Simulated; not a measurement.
Results of a calculation; reference values are marked as such.
The thallium ion Tl2+, configuration [Xe] 4f14 5d10 6s1 (the NIST ground configuration). Code: a radial shooting solver on a logarithmic mesh with Libxc functionals. Model: scalar-relativistic Kohn-Sham, Wu-Cohen GGA, spin-polarised, spherical densities, finite nucleus; open shells are filled with parallel spins first (spin-orbit coupling, left out, can overturn this in heavy ions); Fermi nuclear charge, rms radius 5.4759 fm.

Local quantities along the radius. ELF = 1/(1 + alpha^2) is the electron localisation function; alpha = (tau - tau_W)/tau_unif compares the Pauli kinetic energy density with that of the uniform gas (summed over spins); r v_xc is r times the local exchange-correlation potential of spin up (hartree bohr); s = |grad rho|/(2 (3 pi^2)^(1/3) rho^(4/3)) is the reduced gradient; -r V(r) is the screened charge that the Kohn-Sham potential of spin up presents (atomic units). tau is taken from the large components.

| r (bohr) | ELF | alpha | r v_xc | s | -r V(r) |
|---|---|---|---|---|---|
| 0.00112 | 0.999 | 0.02332 | -0.1436 | 0.8562 | 80.45 |
| 0.001518 | 0.999 | 0.02603 | -0.1706 | 0.7507 | 80.23 |
| 0.002041 | 0.999 | 0.03023 | -0.2031 | 0.6787 | 79.95 |
| 0.002745 | 0.999 | 0.03700 | -0.2428 | 0.6326 | 79.57 |
| 0.00369 | 0.998 | 0.04842 | -0.2895 | 0.6097 | 79.07 |
| 0.004961 | 0.995 | 0.06900 | -0.3419 | 0.6088 | 78.41 |
| 0.00667 | 0.988 | 0.1094 | -0.3967 | 0.6300 | 77.54 |
| 0.00904 | 0.961 | 0.2003 | -0.4499 | 0.6731 | 76.39 |
| 0.01215 | 0.856 | 0.4098 | -0.4928 | 0.7216 | 74.94 |
| 0.01634 | 0.572 | 0.8656 | -0.5259 | 0.7166 | 73.12 |
| 0.02197 | 0.343 | 1.385 | -0.5583 | 0.5496 | 70.83 |
| 0.02954 | 0.423 | 1.169 | -0.6354 | 0.3228 | 68.02 |
| 0.03971 | 0.672 | 0.6981 | -0.7807 | 0.2942 | 64.62 |
| 0.05382 | 0.728 | 0.6115 | -0.8825 | 0.4091 | 60.41 |
| 0.07236 | 0.483 | 1.035 | -0.9045 | 0.4742 | 55.60 |
| 0.09729 | 0.369 | 1.308 | -0.9500 | 0.2745 | 50.10 |
| 0.1308 | 0.651 | 0.7315 | -1.165 | 0.2400 | 44.11 |
| 0.1759 | 0.653 | 0.7283 | -1.218 | 0.4398 | 37.65 |
| 0.2364 | 0.290 | 1.563 | -1.116 | 0.3843 | 30.95 |
| 0.3204 | 0.574 | 0.8613 | -1.357 | 0.1637 | 24.23 |
| 0.4308 | 0.704 | 0.6480 | -1.471 | 0.3833 | 18.15 |
| 0.5792 | 0.409 | 1.202 | -1.281 | 0.5816 | 13.16 |
| 0.7787 | 0.398 | 1.231 | -1.206 | 0.3908 | 9.315 |
| 1.047 | 0.666 | 0.7089 | -1.262 | 0.4542 | 6.436 |
| 1.419 | 0.556 | 0.8930 | -1.154 | 0.7096 | 4.441 |
| 1.908 | 0.356 | 1.345 | -0.9861 | 1.054 | 3.396 |
| 2.565 | 0.234 | 1.807 | -0.7716 | 1.767 | 2.862 |
| 3.448 | 0.124 | 2.656 | -0.4527 | 3.679 | 2.464 |
| 4.636 | 0.034 | 5.357 | -0.3704 | 10.14 | 2.371 |
| 6.233 | 0.002 | 20.34 | -0.1397 | 41.30 | 2.140 |

On this mesh the ELF has minima near r = 0.022, 0.084, 0.24, 0.67 bohr, which separate the shells, and maxima near 0.046 (0.74), 0.15 (0.71), 0.43 (0.70), 1.0 (0.67).

The calculation behind this needed 0.28 s of wall time on one thread (processor not recorded).
